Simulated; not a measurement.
An input meant for C7H15CuN2⁺, that is Cu(amdMe)(C3H6) with one electron fewer (charge 1, doublet).

```yaml
crystal:
  periodic: [false, false, false]
  atoms:
    - {symbol: Cu, position_ang: [-0.178049, -0.909565, -0.299517]}
    - {symbol: N, position_ang: [1.474535, 0.216026, -0.472314]}
    - {symbol: C, position_ang: [2.887137, 0.231256, -0.722102]}
    - {symbol: C, position_ang: [0.759853, 1.314662, -0.198805]}
    - {symbol: C, position_ang: [1.370316, 2.693074, -0.139647]}
    - {symbol: N, position_ang: [-0.536480, 1.042154, -0.003308]}
    - {symbol: C, position_ang: [-1.536677, 2.025783, 0.302985]}
    - {symbol: H, position_ang: [3.186707, 0.898770, -1.568183]}
    - {symbol: H, position_ang: [3.227554, -0.789940, -0.986629]}
    - {symbol: H, position_ang: [3.495573, 0.550691, 0.161868]}
    - {symbol: H, position_ang: [1.737638, 2.994983, -1.143260]}
    - {symbol: H, position_ang: [2.250114, 2.699838, 0.536014]}
    - {symbol: H, position_ang: [0.651671, 3.456511, 0.210000]}
    - {symbol: D, position_ang: [-2.528289, 1.533561, 0.366913]}
    - {symbol: H, position_ang: [-1.632273, 2.828627, -0.469254]}
    - {symbol: H, position_ang: [-1.377198, 2.541217, 1.283177]}
    - {symbol: C, position_ang: [-0.324543, -2.887647, -0.475305]}
    - {symbol: C, position_ang: [-1.577861, -2.325538, -0.160341]}
    - {symbol: C, position_ang: [-2.190391, -2.350388, 1.218052]}
    - {symbol: H, position_ang: [0.285735, -3.374573, 0.306337]}
    - {symbol: H, position_ang: [-0.072083, -3.160333, -1.514050]}
    - {symbol: H, position_ang: [-2.286032, -2.140271, -0.991014]}
    - {symbol: H, position_ang: [-2.745893, -1.415563, 1.437378]}
    - {symbol: H, position_ang: [-2.916650, -3.188871, 1.312373]}
    - {symbol: H, position_ang: [-1.424426, -2.484454, 2.008642]}
basis:
  gaussian: {orbitals: def2-mTZVPP}
total_charge: 1
magnetization: {spin_polarized: true, initial_magnetization: 1}
hamiltonian: {xc: {name: SPW92}, pseudopotentials: {relativity: scalar}}
scf: {omitted_lower_state_checks: [starts]}
output: {forces: true}
```

```sh
$ dft run in.yaml --threads 2 --pin off --events-out ev --progress --plain --max-ram 22528MiB --backend cuda --devices 0, --max-vram 18GiB
```

It prints (some lines left out):

```
Error: YAML parse error: error: line 17 column 16: `D` is not an element symbol (H … Og, case-exact)
15 |     - {symbol: H, position_ang: [2.250114, 2.699838, 0.536014]}
16 |     - {symbol: H, position_ang: [0.651671, 3.456511, 0.210000]}
17 |     - {symbol: D, position_ang: [-2.528289, 1.533561, 0.366913]}
18 |     - {symbol: H, position_ang: [-1.632273, 2.828627, -0.469254]}
19 |     - {symbol: H, position_ang: [-1.377198, 2.541217, 1.283177]}
```

Problem. What is wrong with this run?

Solution. An element symbol is wrong. The input was rejected before any iteration.

Time and hardware: the calculation behind this (25 atoms in its input) lasted 0.06 s of wall time on one NVIDIA H100 GPU, with 2 threads of AMD EPYC 7R13. The host and GPU were shared with other jobs. The program was a development build.
